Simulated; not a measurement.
Reactions of CH$_{6}$ClNSSi (`N[SiH](S)CCl`).

Isolated molecules relaxed with PBE0-D4/def2-TZVP; ΔE leaves out vibrations. CCSD(T)/CBS is the MP2 limit (def2-TZVPP, def2-QZVPP) plus CCSD(T) − MP2 in def2-TZVPP, frozen cores. This one scheme is used for every species. Triplets are unrestricted, without spin–orbit coupling. Elements past krypton have def2 core potentials. For Ga, Te outer-core shells are correlated without core-valence functions, which leaves a few kJ/mol of doubt a bond. Scalar relativity is left out up to krypton. One conformer a species, not always the lowest. Close contacts that the SMILES don't draw, and that count in the energies: Ga···S 2.70 Å in `N[SiH](S)[GaH2]`.

(1) Order these by ΔE at CCSD(T)/CBS, lowest first. (Best estimate.)
A. `N[SiH](S)CCl` → `CCl` + `N[Si]S`
B. `N[SiH](S)CCl` → `CN[SiH](S)Cl`
C. `N[SiH](S)CCl` + CH₃NH₂ → `CN[SiH](N)S` + `CCl`
D. `N[SiH](S)CCl` + CH₄ → `C[SiH](S)CCl` + NH₃
E. `N[SiH](S)CCl` + `O[Si](O)(O)[TeH]` → `O[SiH](S)CCl` + `N[Si](O)(O)[TeH]`
F. `N[SiH](S)CCl` + `C#C[SiH2][GaH2]` → `N[SiH](S)[GaH2]` + `C#C[SiH2]CCl`
G. `N[SiH](S)CCl` → `[CH2]` (triplet) + `N[SiH](S)Cl`
H. `N[SiH](S)CCl` + H₂ → `S[SiH2]CCl` + NH₃

Largest T1 diagnostic: 0.014, for `N[Si]S`.

Results:

(1) B (-22.6 kcal/mol), C (-16.1 kcal/mol), E (-0.5 kcal/mol), F (+2.5 kcal/mol), H (+10.5 kcal/mol), D (+14.8 kcal/mol), A (+28.7 kcal/mol), G (+72.6 kcal/mol).

Wall-clock times of runs on species here (2 to 13 atoms): PBE0-D4/def2-TZVPP single point (19 runs), 0.05 to 7 s each on 2 to 4 threads; CCSD(T)/def2-TZVPP single point (19 runs), 0.1 s to 6.7 min each on 2 to 4 threads, plus one NVIDIA H100 GPU for 2 of the runs. They ran on various AMD EPYC, Arm Neoverse and Intel Xeon processors (where recorded). Some hosts and some GPUs were shared with other jobs. The program was a development build.
